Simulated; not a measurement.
A search over several starts for the lowest SCF solution of Al(CO)F3 (AlCOF3) at the given spin, in a small basis.

```yaml
crystal:
  periodic: [false, false, false]
  atoms:
    - {symbol: Al, position_ang: [-0.001766, 0.014799, -0.814601]}
    - {symbol: C, position_ang: [0.004756, -0.022777, 1.352428]}
    - {symbol: O, position_ang: [0.005387, -0.044763, 2.476401]}
    - {symbol: F, position_ang: [1.644933, 0.024322, -1.012633]}
    - {symbol: F, position_ang: [-0.832609, 1.441006, -0.978428]}
    - {symbol: F, position_ang: [-0.820692, -1.412588, -1.023158]}
basis:
  gaussian: {orbitals: def2-SVP, initial_orbitals: start.molden}
hamiltonian: {xc: pbe0, dispersion: d4}
output: {orbitals: {seedname: orbitals}}
```

The file start.molden holds the orbitals of an earlier run on this structure, at another level or in another basis.

```sh
$ dft run in.yaml --threads 4 --pin off --events-out ev --progress --plain --max-ram 3916MiB
```

Shortened log:

```
Functional definition: PBE0
  name "PBE0"
  cite "Adamo & Barone, J. Chem. Phys. 110, 6158 (1999) doi:10.1063/1.478522"
  cite "Perdew, Burke & Ernzerhof, Phys. Rev. Lett. 77, 3865 (1996) doi:10.1103/PhysRevLett.77.3865"
  parent pbe
  parameter a = 0.25
  parameter kappa = 0.804
  parameter beta = 0.06672455060314922
  exchange = (1 - a)*pbe_x(kappa = kappa, mu = beta*pi^2/3) + a*exact_x
  correlation = pbe_c(beta = beta)
813 factors; integrals over basis functions are off by at most 9.2e-4 eV
mean field evaluation 1: about -17811.8893 eV, gradient 3.8e0 eV
mean field evaluation 2: about -17811.9137 eV, gradient 5.9e-2 eV
mean field evaluation 4: about -17812.1042 eV, gradient 1.2e-3 eV
mean field evaluation 8: about -17806.2091 eV, gradient 6.1e1 eV
mean field evaluation 16: about -17812.1042 eV, gradient 4.1e-2 eV
mean field -17812.10424932 eV, -654.5827576848 hartree, gradient 2.8e-5 eV, S^2 0.000000; 1 other end points of the search recorded, 0 dependent functions left out
reference -17812.10427846 eV, -654.5827587554 hartree; 27, 27 occupied and 61, 61 virtual orbitals, 813 factors
Total energy: -17812.19604456 eV, -654.5861310976 hartree
```

Run time 0.85 s (4 threads of Intel Xeon on a shared host).
